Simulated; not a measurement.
Sg2+, configuration [Hg] 5f14 6p4 6d5 7s1 (not the ground configuration).

Method: scalar-relativistic Kohn-Sham, SCAN, spin-unpolarised, spherical densities, finite nucleus; meta-GGA in the generalised Kohn-Sham scheme; Fermi nuclear charge, rms radius 5.97 fm (estimated from 0.836 A^(1/3) + 0.57 fm); computed with a radial shooting solver on a logarithmic mesh with Libxc functionals.

Energy parts (Ry):
part                        energy
total                  -80913.1694
kinetic                102515.7104
electron-nucleus      -211369.6691
Hartree                 29169.7694
exchange-correlation    -1228.9801

Orbitals (lengths in bohr, moments of r in powers of bohr; r(max) is where P^2 peaks):
| orbital | occ. | eigenvalue (Ry) | r(max) |
|---|---|---|---|
| 1s | 2 | -12192.58 | 0.006074 |
| 2s | 2 | -2421.383 | 0.03811 |
| 2p | 6 | -1887.300 | 0.03431 |
| 3s | 2 | -640.9547 | 0.1093 |
| 3p | 6 | -496.7824 | 0.1160 |
| 3d | 10 | -398.3822 | 0.09583 |
| 4s | 2 | -178.8066 | 0.2424 |
| 4p | 6 | -131.9416 | 0.2664 |
| 4d | 10 | -94.26822 | 0.2690 |
| 4f | 14 | -57.78895 | 0.2285 |
| 5s | 2 | -44.74169 | 0.4878 |
| 5p | 6 | -29.50871 | 0.5523 |
| 5d | 10 | -16.16477 | 0.6099 |
| 5f | 14 | -3.93017 | 0.7004 |
| 6s | 2 | -8.34739 | 1.000 |
| 6p | 4 | -4.63104 | 1.210 |
| 6d | 5 | -1.67459 | 1.617 |
| 7s | 1 | -1.69520 | 2.314 |

The highest occupied level is 6d at -22.784 eV. The density falls to 0.001 e/bohr^3 at r = 4.05 bohr. Summed over all electrons, <r^2> = 62.75 bohr^2, which gives a Langevin (diamagnetic) susceptibility term of -49.7 x 10^-6 cm^3/mol. The electron density at the nucleus is 2.34e+07 e/bohr^3 (large components only).

Empty levels of this run are not shown, since the potential may be unsettled where no density lies.

Time and hardware: the calculation behind this took 0.2 s (wall time) on one thread of Intel Xeon Platinum 8488C. The host was shared with other jobs, which can slow a run.
